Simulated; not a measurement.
`C#C[SiH](F)OC` + H₂ → `CO[SiH2]F` + `C#C` at 400 K and 1 bar (hydrogenolysis of the Si–C bond).

Computed with an electronic-structure code on PBE0-D4/def2-TZVP structures; ΔE is electronic, products minus reactants. CCSD(T)/CBS adds triple-zeta CCSD(T) − MP2 to the extrapolated MP2 energy (def2 sets, frozen cores). This one scheme is used for every species. Each species was taken in one conformer, which may not be the lowest.

```csv
species,CCSD(T)/CBS energy (Eh),H − E (kJ/mol),S (J/(mol·K))
`C#C[SiH](F)OC`,-581.26380,231.0,405.5
H₂,-1.17544,38.0,139.0
`CO[SiH2]F`,-505.20189,191.9,345.4
`C#C`,-77.22717,85.5,213.8
```

H − E and S are ideal-gas, rigid-rotor, harmonic terms from PBE0-D4/def2-TZVP, for one conformer and one mirror image of each species. For small species the MP2-based limit differs from directly extrapolated CCSD(T) by up to some mEh (0.8 for H₂); such offsets cancel only in part. 1 Eh = 2625.50 kJ/mol, R = 8.31446 J/(mol·K).

Task: By hand: ΔE, ΔH, ΔS and ΔG.

Result: ΔE = (-505.20189) + (-77.22717) − (-581.26380) − (-1.17544) = 0.01018 Eh = 26.7 kJ/mol. Δ(H − E) = 191.9 + 85.5 − 231.0 − 38.0 = 8.4, so ΔH = 35.1 kJ/mol. ΔS = 345.4 + 213.8 − 405.5 − 139.0 = 14.7 J/(mol·K). ΔG = 35.1 − 400 × (14.7)/1000 = 29.2 kJ/mol.

Task: By hand: the equilibrium constant, and the temperature at which ΔG would vanish if ΔH and ΔS stayed fixed.

Result: log₁₀ K = −ΔG/(RT ln 10) = -3.8. ΔG = 0 at ΔH/ΔS = 2388 K, though so small a ΔS makes that figure unsure.

The number of gas molecules stays the same, so ΔS is small and ΔH decides. A doubt of 5 kJ/mol in ΔE shifts log₁₀ K by 0.7 here. Other conformers and mirror images would add mixing entropy, several J/(mol·K) or more a flexible species. These are equilibria of isolated gas molecules and say nothing of rates. Largest T1 diagnostic: 0.013 (customary marks: 0.02 for closed shells, 0.045 for open ones).

Wall-clock times of runs on species here (2 to 11 atoms): PBE0-D4/def2-TZVP relaxation (4 runs), 0.15 to 39 s each; PBE0-D4/def2-TZVP vibrational analysis (4 runs), 0.15 s to 3.2 min each. They ran on 2 to 4 threads of Arm Neoverse V1 (where recorded). Some hosts were shared, and the program was a development build.
